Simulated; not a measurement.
Values are calculated unless marked as measured or tabulated.
Cu IV, configuration [He] 2s2 2p5 3s2 3p6 3d9 (not the ground configuration).

Code: a radial shooting solver on a logarithmic mesh with Libxc functionals. Model: scalar-relativistic Kohn-Sham, r2SCAN, spin-polarised, spherical densities, finite nucleus; open shells are filled with parallel spins first; meta-GGA in the generalised Kohn-Sham scheme; Fermi nuclear charge, rms radius 3.8823 fm.

Energy parts (hartree):
| part | energy |
|---|---|
| total | -1618.06975 |
| kinetic | 1642.51507 |
| electron-nucleus | -3848.04226 |
| Hartree | 651.98654 |
| exchange-correlation | -64.52910 |

Orbitals (lengths in bohr, moments of r in powers of bohr; r(90%) holds 90 % of the orbital's charge):
orbital,occ.,eigenvalue (hartree),<r^2>,r(90%),<1/r>
1s up,1,-331.0258,0.003655,0.0931,29.16
1s down,1,-330.7937,0.003649,0.0930,29.17
2s up,1,-42.72582,0.06357,0.359,6.428
2s down,1,-42.34562,0.06379,0.360,6.413
2p up,3,-37.53527,0.05049,0.331,6.295
2p down,2,-37.08325,0.05079,0.332,6.282
3s up,1,-6.23915,0.5510,1.03,2.058
3s down,1,-6.15530,0.5557,1.04,2.048
3p up,3,-4.60985,0.6032,1.10,1.919
3p down,3,-4.52020,0.6119,1.11,1.906
3d up,5,-1.94575,0.8148,1.35,1.623
3d down,4,-1.86080,0.8541,1.39,1.593

The highest occupied level is 3d down at -50.635 eV. The density falls to 0.001 e/bohr^3 at r = 2.57 bohr. Summed over all electrons, <r^2> = 12.63 bohr^2, which gives a Langevin (diamagnetic) susceptibility term of -10 x 10^-6 cm^3/mol. Spin moment in Bohr magnetons: 2. The electron density at the nucleus is 2.247e+04 e/bohr^3 (large components only).

Run time: the run behind this needed 0.13 s of wall time on one thread (processor not recorded).
